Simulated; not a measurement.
Reactions of `O[SiH]1NP1`.

Calculated with an electronic-structure code (gas phase, PBE0-D4/def2-TZVP geometries, no zero-point term in ΔE). CCSD(T)/CBS is the MP2 limit (def2-TZVPP, def2-QZVPP) plus CCSD(T) − MP2 in def2-TZVPP, frozen cores. This one scheme is used for every species, atoms too. No spin–orbit coupling; open shells (•) take unrestricted orbitals. Spin–orbit coupling would lower the free atoms: a little for O, Si. Each species was taken in one conformer, which may not be the lowest.

Problem. Order these by ΔE at CCSD(T)/CBS, lowest first. (Best estimate.)
A. `O[SiH]1NP1` → 4 H• + N• + O• + P• + Si•
B. `O[SiH]1NP1` → `N1[SiH2]OP1`
C. `O[SiH]1NP1` + H₂ → `N1[SiH2]P1` + H₂O
D. `O[SiH]1NP1` + NH₃ → `N[SiH]1NP1` + H₂O
E. `O[SiH]1NP1` + CH₄ → `C[SiH]1NP1` + H₂O

Solution. B (-47.4 kJ/mol), D (+40.7 kJ/mol), C (+85.6 kJ/mol), E (+102.0 kJ/mol), A (+2675.7 kJ/mol).

Largest T1 diagnostic: 0.015, for `N1[SiH2]P1`.

Wall times of runs on species here: PBE0-D4/def2-TZVP vibrational analysis (9 runs), 0.15 s to 4.8 min each. They ran on 2 threads of various AMD EPYC and Arm Neoverse processors (where recorded). Some shared hosts; development build.
